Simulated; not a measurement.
Reactions of `C[S][Al]([CH3])[F]`.

Isolated molecules relaxed with PBE0-D4/def2-TZVP; ΔE leaves out vibrations. CCSD(T)/CBS adds triple-zeta CCSD(T) − MP2 to the extrapolated MP2 energy (def2 sets, frozen cores). This one scheme is used for every species, atoms too. No spin–orbit coupling; open shells (•) take unrestricted orbitals. Spin–orbit coupling would lower the free atoms: a little for Al, C, F, S. def2 core potentials past Kr. For I outer-core shells are correlated without core-valence functions, so the limit isn't a true one: a few kJ/mol of doubt a bond, and 10 to 20 or more in all where bonds break to atoms. One conformer a species, not always the lowest.

Order these by ΔE at CCSD(T)/CBS, lowest first. (Best estimate.)
A. `C[S][Al]([CH3])[F]` → `[CH2]` (triplet) + `[CH3][Al]([F])[SH]`
B. `C[S][Al]([CH3])[F]` + NH₃ → `C[S][Al]([NH2])[F]` + CH₄
C. `C[S][Al]([CH3])[F]` → `[CH3][AlH][S]CF`
D. `C[S][Al]([CH3])[F]` → Al• + 2 C• + F• + 6 H• + S•
E. `C[S][Al]([CH3])[F]` + `F[Si](F)(F)I` → `[CH3][Al]([F])[I]` + `CS[Si](F)(F)F`
F. `C[S][Al]([CH3])[F]` + HCl → `C[S][Al]([F])[Cl]` + CH₄
G. `C[S][Al]([CH3])[F]` + `CC(C)[O][AlH2]` → `CC(C)[O][Al]([CH3])[F]` + `C[S][AlH2]`
H. `C[S][Al]([CH3])[F]` + HCl → `C[S][Al]([CH3])[Cl]` + H–F

F (-38.5 kcal/mol), B (-21.5 kcal/mol), E (-8.9 kcal/mol), G (-2.4 kcal/mol), H (+3.1 kcal/mol), C (+65.3 kcal/mol), A (+98.7 kcal/mol), D (+981.0 kcal/mol).

Largest T1 diagnostic: 0.018, for Al•.

Wall times of runs on species here (2 to 17 atoms): PBE0-D4/def2-TZVP relaxation (17 runs), 0.65 s to 4.9 min each on 2 to 4 threads, plus one NVIDIA H100 GPU for one of the runs; PBE0-D4/def2-TZVP vibrational analysis (14 runs), 1.2 s to 4.1 min each on 2 to 4 threads. They ran on various AMD EPYC and Arm Neoverse processors (where recorded). Some hosts and some GPUs were shared, and the program was a development build.
